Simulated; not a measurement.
A set of 12 reactions (ligand exchange), with CCSD(T)/CBS values in kJ/mol:

```csv
reaction,ΔE
`CCN([SiH3])C(C)(C)C` + `OC1[SiH2]S1` → `[SiH3]OC1[SiH2]S1` + `CCNC(C)(C)C`,-38.9
`C[SiH](O)S[SiH3]` + `N[SiH](O)F` → `C[Si@H](O)N[Si@@H](O)F` + `[SiH3]S`,-2.5
`CC(O)[SiH2]O` + `N[SiH2]F` → `O[SiH2]N[SiH2]F` + `CCO`,-90.4
`C=CBC=[Se]` + HI → `C=CBI` + `C=[Se]`,-58.3
`C[NH][Zr]([F])([F])[F]` + HCl → `[F][Zr]([F])([F])[Cl]` + CH₃NH₂,-88.5
`CN([SiH3])[SiH2]F` + HCl → `CN([SiH3])[SiH2]Cl` + H–F,39.7
`BN([SiH2][SiH3])[SiH2]Cl` + `BS` → `BS[SiH3]` + `BN([SiH3])[SiH2]Cl`,-49.1
`O[SiH2][SiH](Cl)Cl` + CH₃NH₂ → `CN[SiH](Cl)Cl` + `O[SiH3]`,-78.0
`[F][Hf]([Cl])([Cl])[Br]` + NH₃ → `[NH2][Hf]([F])([Cl])[Cl]` + HBr,88.3
`C[SiH](O)S[SiH3]` + `O[SiH3]` → `C[SiH](O)O[SiH3]` + `[SiH3]S`,-53.6
`Cl[SiH](Cl)[O][GeH3]` + `[CH3][AlH][SH]` → `[CH3][AlH][S][GeH3]` + `O[SiH](Cl)Cl`,-7.0
`C[NH][GeH2][NH2]` + HCl → `C[NH][GeH2][Cl]` + NH₃,-80.3
```

Computed with an electronic-structure code on PBE0-D4/def2-TZVP structures; ΔE is electronic, products minus reactants. CBS: MP2 limit from def2 TZ/QZ plus the TZ coupled-cluster correction, frozen cores. This one scheme is used for every species. Functionals use def2-TZVPP. B3LYP here is the variant with VWN-RPA as its local correlation; programs differ in this. def2 core potentials past Kr. For Br, Ge, Hf, I, Se, Zr outer-core shells are correlated without core-valence functions, which leaves a few kJ/mol of doubt a bond. Scalar relativity is left out up to krypton. One conformer a species, not always the lowest.

Question: Give the mean, mean absolute and largest difference (level minus CCSD(T)/CBS, kJ/mol) for: r2SCAN-D4, PBE0-D4, B3LYP-D4, ωB97X-V, ωB97M-V, PBE, r2SCAN, PBE0, HF/def2-TZVPP, CCSD(T)/def2-TZVPP, HF/def2-QZVPP, MP2/def2-QZVPP, HF/CBS(def2), MP2/CBS(def2). (Best estimate.)

Answer: the program gave:
| level | mean | mean absolute | largest |
| --- | --- | --- | --- |
| r2SCAN-D4 | 1.5 | 4.1 | 11.3 |
| PBE0-D4 | 2.7 | 6.8 | 13.6 |
| B3LYP-D4 | 1.0 | 3.7 | 9.4 |
| ωB97X-V | 0.3 | 2.9 | -5.9 |
| ωB97M-V | -0.5 | 2.8 | 4.9 |
| PBE | 4.0 | 8.0 | 21.1 |
| r2SCAN | 1.1 | 4.2 | 10.2 |
| PBE0 | 1.4 | 5.5 | 13.4 |
| HF/def2-TZVPP | -8.3 | 14.0 | -25.5 |
| CCSD(T)/def2-TZVPP | 0.3 | 2.6 | -4.4 |
| HF/def2-QZVPP | -8.6 | 15.0 | -27.8 |
| MP2/def2-QZVPP | -1.4 | 3.6 | -9.5 |
| HF/CBS(def2) | -8.6 | 15.1 | -28.1 |
| MP2/CBS(def2) | -1.4 | 4.6 | -9.8 |

The largest T1 diagnostic in the set is 0.017, for `C=CBC=[Se]` (customary mark 0.02).

CCSD(T)/CBS is a level of theory with its own doubt, and the functionals carry their triple-zeta basis error, so these figures describe this set and don't rank the functionals.

Wall times of runs on species here (2 to 25 atoms): PBE0-D4/def2-TZVPP single point (41 runs), 0.15 to 8.5 s each on 2 to 4 threads, plus one NVIDIA H100 GPU for 4 of the runs; B97M-V/def2-TZVPP single point (38 runs), 0.45 to 16 s each on 2 to 4 threads, plus one NVIDIA H100 GPU for 2 of the runs; MP2/def2-QZVPP single point (31 runs), 4.3 to 33 s each on 2 to 4 threads, plus one NVIDIA H100 GPU for 4 of the runs; PBE0-D4/def2-TZVP vibrational analysis (35 runs), 1.2 s to 3.6 min each on 2 to 4 threads. They ran on various AMD EPYC, Arm Neoverse and Intel Xeon processors (where recorded). Some hosts and some GPUs were shared, and the program was a development build.
